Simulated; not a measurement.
Gas-phase reaction (SMILES): CB(C)N [[amino(methyl)boranyl]methane] + H+ → CB(C)[NH3+]; protonation at N, whose ΔH is minus the proton affinity.

Geometries: B3LYP-D3(BJ)/def2-TZVP minima from the program, one conformer each, not searched for the lowest. Correlated levels leave the core frozen unless marked. Spin-orbit coupling is left out. Non-relativistic. CBS(X,Y): correlation extrapolated as X^-3; Hartree-Fock from the larger set. [CCSD(T)-MP2]/basis is that difference in the basis named. Thermal terms are rigid-rotor harmonic-oscillator values from B3LYP-D3(BJ) frequencies at 298.15 K and 1 atm. 1 Eh = 627.5095 kcal/mol. The proton has no electrons: its energy is zero and its thermal terms are those of translation.

```tsv
species	E, RI-MP2/CBS(cc-pVTZ,cc-pVQZ)+[CCSD(T)-MP2]/cc-pVTZ (Eh)	E, r2SCAN-D4/def2-TZVPD (unnamed code + dftd4) (Eh)	H - E (Eh)	G - E (Eh)
CB(C)N	-160.48684	-160.65672	0.11171	0.07648
H+	0.00000	0.00000	0.00236	-0.01000
CB(C)[NH3+]	-160.81300	-160.98535	0.12439	0.08575
```

**Question.** Work out ΔE and ΔH, ΔG, ΔS and the equilibrium constant at 298.15 K at the first level, then ΔH at the second.

**Answer.** 
1. ΔE = [(-160.81300)] - [(-160.48684) + (0.00000)] = -0.32616 Eh = -204.7 kcal/mol at RI-MP2/CBS(cc-pVTZ,cc-pVQZ)+[CCSD(T)-MP2]/cc-pVTZ.
2. The terms H - E add up to 0.01032 Eh, so ΔH = (-0.32616 + (0.01032))×627.5095 = -198.2 kcal/mol.
3. The terms G - E add up to 0.01927 Eh, so ΔG = -192.6 kcal/mol, and ΔS = (0.01032 - (0.01927))×627509.5/298.15 = -18.8 cal/(mol K).
4. log10 K = -ΔG/(RT ln 10) = 141.2, with RT ln 10 = 1.3642 kcal/mol.
5. At r2SCAN-D4/def2-TZVPD the same steps give ΔE = -206.2 and ΔH = -199.7 kcal/mol, a shift of -1.5 from the first level.
6. These values are not checked against measurement here, since the tables used lack a sound gas-phase enthalpy of formation for at least one species, or one in the same ion convention.
